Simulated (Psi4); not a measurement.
H3Cl2OSiTi, charge +1, singlet, geometry from GFN2-xTB of the parent state (such geometries of metal compounds can be far from the true shape) (the multiplicity is a formal guess).

Psi4 was given this input:
```
memory 2 GB

molecule {
1 1
Ti    0.13385518    0.12639748    0.35858986
Cl    0.27420287   -1.26758755    1.94371787
Cl    0.79158817    2.07880932    0.84103919
O    -0.45519838   -0.29537952   -1.18464084
Si   -0.99985070   -0.81141691   -2.62507650
H    -1.10617308    0.36543350   -3.49723954
H    -2.30890326   -1.43572356   -2.38179060
H    -0.00868833   -1.77835172   -3.12261939
}

set {
  basis sto-3g
}

energy('b3lyp')
print_variables()
```

Question: What total energy does Psi4 with B3LYP/STO-3G give?

Answer: -2113.2934 Eh

Question: Estimate the nuclear repulsion energy that B3LYP/STO-3G returns for this input.

Answer: 505.0344 Eh
